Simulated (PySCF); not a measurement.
Mean harmonic wavenumber (cm⁻¹) of eight compounds of closed-shell metals: PBE-D3(BJ) beside PBE0-D3(BJ), computed with PySCF for isolated molecules in the bases named; differences from unrounded values. The eight are the first of their class met in an unordered collection, after screening for sound electronic states; none was chosen by its value. Each level has its own optimised geometry.

```csv
molecule,basis,PBE0-D3(BJ),PBE-D3(BJ),difference
"Al(Cl)(Br)(NH2) (AlBrClH₂N), SMILES [Cl][Al]([NH2])[Br]",def2-SVP,1052,1015,-37
"Al(All)(F)(OH) (C₃H₆AlFO), SMILES C=C[CH2][Al]([OH])[F]",def2-SVP,1261,1220,-41
"Al(OH)3(PH3) (AlH6O3P), SMILES P.[OH][Al]([OH])[OH] (of its parts, which are bonded in the computed structure), neutral, multiplicity 1",def2-SVP,1097,1055,-42
"Al(Me)(vinyl)(OH) (C3H7AlO), SMILES [CH]([Al]([OH])[CH3])=C",def2-SVP,1333,1290,-42
"GaF₂Br, SMILES [Ga]([F])([Br])[F]",def2-SVP,382,363,-18
"Al(H)(Me)(OEt) (C₃H₉AlO), SMILES CC[O][AlH][CH3]",def2-SVP,1377,1333,-44
"Ga(NH2)3 (GaH₆N₃), SMILES [NH2][Ga]([NH2])[NH2]",def2-SVP,1378,1338,-39
"Al(F)(OMe)2 (C2H6AlFO2), SMILES C[O][Al]([F])[O]C",def2-SVP,1276,1231,-45
```

PBE-D3(BJ) lies below PBE0-D3(BJ) in 8 and above it in 0 of the eight; the mean signed difference is -38 and the largest -45 cm⁻¹.
